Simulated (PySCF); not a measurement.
These compounds are isomers of formula C7H7FO2.

A. SMILES Cc1cc(C)c(C(=O)F)o1
B. SMILES Cc1cc(C(=O)F)oc1C
C. SMILES [C@@H]1(C=C)OC(=O)C(C)=C1F
D. `C=CCc1coc(F)c1O`

Spectrum 1. 1H NMR (400 MHz, computed): δ 6.37 (s, 1H), 2.59 (s, 3H), 2.47 (s, 3H). 13C{1H} NMR (computed): δ 164.9 (C), 157.0 (C), 151.5 (C), 140.9 (C), 120.2 (CH), 16.8 (CH3), 15.2 (CH3).

Spectrum 2. 1H NMR (400 MHz, computed): δ 6.70 (m, 1H), 6.27 (m, 1H), 5.37 (m, 1H), 5.18 (m, 1H), 3.45 (br s, 1H), 3.30 (d, 2H). 13C{1H} NMR (computed): δ 154.8 (C), 148.2 (CH), 131.8 (CH), 125.6 (C), 125.2 (C), 118.7 (CH2), 31.8 (CH2).

Spectrum 3. 1H NMR (400 MHz, computed): δ 7.45 (m, 1H), 2.49 (s, 3H), 2.25 (s, 3H). 13C{1H} NMR (computed): δ 164.7 (C), 155.6 (C), 143.1 (C), 136.1 (CH), 125.7 (C), 14.4 (CH3), 11.9 (CH3).

Spectrum 4. 1H NMR (400 MHz, computed): δ 5.82 (m, 1H), 5.82 (m, 1H), 5.74 (m, 1H), 5.08 (m, 1H), 1.97 (s, 3H). 13C{1H} NMR (computed): δ 185.8 (C), 174.4 (C), 143.3 (CH), 128.6 (CH2), 113.9 (C), 82.9 (CH), 9.1 (CH3).

PySCF 2.14 calculation with GFN2-xTB structure and NMR shieldings at PBE0/pcSseg-1/GIAO; fast rotation and ring inversion assumed for equivalent nuclei, no relativistic terms, a single conformation, gas phase.

Scale: TMS for 1H (σref 31.72), 13C (σref 186.93) (reference shieldings calculated alike). Splittings of carbon signals by F and P are missing where no couplings were computed. Where no couplings were computed, multiplicities follow the n + 1 count of equivalent neighbours, and m marks all less simple cases (inequivalent or close neighbours, rings, F or P nearby). Shifts are as computed. Against solution values, carbons near 30 ppm lie about +3 ppm off and those near 130 ppm about +5 ppm. Of 1211 compounds with measured shifts, 218 miss one by over three times the rms of a fit or turn the order of signals round; such compounds aren't used in these exercises. OH and NH positions are gas-phase values without hydrogen bonding to other molecules.

Problem. Match each spectrum to its structure.

Solution. 1–A, 2–D, 3–B, 4–C.

- Spectrum 1 (A): 7 13C signals; δC 16.8 is a methyl carbon on an aromatic ring; δC 15.2 is a methyl carbon on an aromatic ring.
- Spectrum 2 (D): 7 13C signals; δC 154.8 is an aromatic carbon bearing fluorine; δC 148.2 is an alkene CH.
- Spectrum 3 (B): 7 13C signals; δC 136.1 is an aromatic CH; δC 14.4 is a methyl carbon on an aromatic ring.
- Spectrum 4 (C): 7 13C signals; δC 185.8 is a β carbon of a C=C–C=O unit; δC 174.4 is an ester carbonyl carbon.

Timing: 4 timed runs behind this (PBE0/pcSseg-1 NMR shielding; inputs of 17 atoms) took 33 s to 1.8 min of wall time each, on one thread of Intel Xeon Platinum 8581C (where recorded). Some hosts were shared with other jobs, which can slow a run.
